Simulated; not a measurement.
Program: an electronic-structure code.

input.yaml

```yaml
crystal:
  lattice:
    - [6.32, 0.0, 0.0]
    - [0.0, 6.32, 0.0]
    - [0.0, 0.0, 6.32]
  atoms:
    - { symbol: W, position: [-0.0294529, -0.02129846, -0.00094261] }
    - { symbol: W, position: [0.52967126, -0.02133498, -0.00093302] }
    - { symbol: W, position: [-0.00093802, 0.50249023, -0.00095983] }
    - { symbol: W, position: [-0.00119404, -0.00260461, 0.49905298] }
    - { symbol: W, position: [0.25009249, 0.26992465, 0.27852867] }
    - { symbol: W, position: [0.50113007, 0.50248421, -0.00095842] }
    - { symbol: W, position: [0.50138518, -0.00260775, 0.49905717] }
    - { symbol: W, position: [0.75009338, 0.25129284, 0.25032261] }
    - { symbol: W, position: [-0.00477103, 0.50368469, 0.49902068] }
    - { symbol: W, position: [0.25010091, 0.74618679, 0.25007868] }
    - { symbol: W, position: [0.25008641, 0.27007437, 0.71943721] }
    - { symbol: W, position: [0.50495892, 0.50367645, 0.49902376] }
    - { symbol: W, position: [0.75009879, 0.74498832, 0.25391602] }
    - { symbol: W, position: [0.75009089, 0.2512949, 0.74774742] }
    - { symbol: W, position: [0.25009698, 0.7461825, 0.74799874] }
    - { symbol: W, position: [0.75009541, 0.74500082, 0.74416186] }
    - { symbol: F, position: [0.25012039, 0.12432461, -0.00105312] }
basis:
  ecutwfc: 420.0
kpoints:
  mp_grid: { grid: [3, 3, 3] }
hamiltonian:
  xc: lda
scf:
  occupations: { method: gaussian, width: 0.05 }
  lower_state_search: "off"
  max_iter: 80
neb:
  images: 3
  f_tol: 0.2
  max_iterations: 8
  order_check: false
  final_atoms:
    - { symbol: W, position: [-0.02972747, 0.00027237, 0.01998104] }
    - { symbol: W, position: [0.52924379, 0.00027574, 0.02000755] }
    - { symbol: W, position: [-0.00148589, 0.50026722, 0.0013194] }
    - { symbol: W, position: [-0.00132459, 0.00024586, 0.49615502] }
    - { symbol: W, position: [0.24974887, 0.25133168, 0.25248146] }
    - { symbol: W, position: [0.50097945, 0.50026785, 0.00130615] }
    - { symbol: W, position: [0.50081243, 0.00024313, 0.49616028] }
    - { symbol: W, position: [0.74975057, 0.25518896, 0.2535507] }
    - { symbol: W, position: [-0.00519303, 0.5002472, 0.49508131] }
    - { symbol: W, position: [0.24975182, 0.74918757, 0.2524704] }
    - { symbol: W, position: [0.24973343, 0.27971803, 0.72864006] }
    - { symbol: W, position: [0.50467532, 0.50024541, 0.49507855] }
    - { symbol: W, position: [0.74975207, 0.74532627, 0.25354926] }
    - { symbol: W, position: [0.74973704, 0.25148831, 0.74730846] }
    - { symbol: W, position: [0.24973167, 0.72075069, 0.7286165] }
    - { symbol: W, position: [0.74973674, 0.74901647, 0.74732178] }
    - { symbol: F, position: [0.24977295, 0.00021952, -0.12567863] }
  spring: -5.0
```

Launched with:

```bash
$ dft run input.yaml --threads 4 --pin off --max-ram 10240MiB --backend cpu --events-out ev --progress --plain --runs-dir out
```

Question: What does the program answer?

Answer: The input was rejected before any iteration.

```
Error: invalid value for `neb.spring`: must be finite and > 0; got -5 eV/Å²
```

Run time: the LDA path search behind this (17 atoms in its input) lasted 0.04 s of wall time on 4 threads of Intel Xeon Platinum 8488C (Sapphire Rapids). The host was shared, and the program was a development build.
